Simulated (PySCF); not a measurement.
C4H10ClGaO (SMILES CC[O][Ga]([Cl])[CH2]C), singlet, at a GFN2-xTB geometry (such geometries of metal compounds can be far from the true shape), atoms displaced at random by about 0.08 Å a coordinate.

The PySCF input:
```python
from pyscf import gto, scf

mol = gto.Mole()
mol.atom = '''
    Ga   -0.17451150    0.02573958   -0.30579912
    Cl    0.94866780    1.82413804    0.36961540
    C    -1.31644737   -0.19648014   -1.94405461
    C    -1.46856377    1.16430327   -2.80913202
    H    -2.41157282   -0.43487601   -1.66560920
    H    -1.10862675   -0.82617423   -2.54210142
    H    -0.49650225    1.46049454   -3.04284005
    H    -2.01313429    2.04612141   -2.22300570
    H    -2.16796782    0.99325226   -3.50328088
    O    -0.24786884   -1.52791973    0.73530464
    C     0.26204106   -2.06008802    1.61730542
    C     1.35417754   -1.39200808    2.61177268
    H    -0.46028426   -2.42272814    2.23430352
    H     0.93742086   -3.02599895    1.42029814
    H     0.80690864   -0.41705294    2.88971758
    H     1.64096883   -1.76842370    3.46059458
    H     2.31964528   -0.94135583    1.93328314
'''
mol.basis = 'sto-3g'
mol.verbose = 4
mol.build()

mf = scf.RHF(mol)
mf.kernel()
g = mf.nuc_grad_method()
grad = g.kernel()
```

### Question
What dipole moment does HF/STO-3G, gradient in PySCF give?

### Answer
2.30 D

### Question
Predict the total energy from HF/STO-3G, gradient.

### Answer
-2584.5833 Eh

### Question
Predict the Mulliken (on the basis functions themselves) charges in atom order from HF/STO-3G, gradient.

### Answer
Ga1 0.85, Cl2 -0.37, C3 -0.29, C4 -0.18, H5 0.05, H6 0.10, H7 0.07, H8 0.04, H9 0.08, O10 -0.43, C11 0.11, C12 -0.18, H13 0.05, H14 -0.01, H15 0.02, H16 0.08, H17 0.01

### Question
What is the computed HOMO energy (HF/STO-3G, gradient)?

### Answer
-7.60 eV

### Question
Predict the number of basis functions from HF/STO-3G, gradient.

### Answer
62

### Question
Roughly what does it cost on one core?

### Answer
roughly 11 core-seconds.
